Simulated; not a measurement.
Polarisability of neutral lawrencium, [Rn] 5f14 7s2 7p1, at imaginary frequency. All-electron calculation, non-relativistic Kohn-Sham, LDA (Slater exchange, Perdew-Wang correlation), spin-polarised, spherical densities, point nucleus; open shells are filled with parallel spins first (spin-orbit coupling, left out, can overturn this in heavy ions); relativity is left out, which matters for an element this heavy. Program: a radial shooting solver on a logarithmic mesh with Libxc functionals. Response by self-consistent Sternheimer equations with the Hartree and adiabatic LDA kernel.

| w (hartree) | alpha1(iw) (bohr^3) |
|---|---|
| 0.00266 | 191.6 |
| 0.0143 | 188.7 |
| 0.0360 | 174.3 |
| 0.0697 | 141.6 |
| 0.118 | 98.74 |
| 0.186 | 61.18 |
| 0.280 | 35.91 |
| 0.413 | 21.12 |
| 0.605 | 12.80 |
| 0.892 | 7.949 |
| 1.35 | 4.863 |
| 2.12 | 2.781 |
| 3.59 | 1.398 |
| 6.94 | 0.5457 |
| 17.5 | 0.1242 |

Static values: alpha1 = 191.7 bohr^3 (28.41 angstrom^3; uncoupled 308.5). C6 = 3472, triple-dipole C9 = 476400 atomic units. One-pole (London) frequency 4 C6 / (3 alpha1^2) = 0.126 hartree, against 0.092 for minus the highest occupied eigenvalue. The dipole shielding factor is 1.000, as the force sum rule N/Z = 1.000 demands. Recommended static value: 320 bohr^3 (Schwerdtfeger and Nagle, 2023 table).

The run behind this needed 2.1 s of wall time on one thread (processor not recorded).
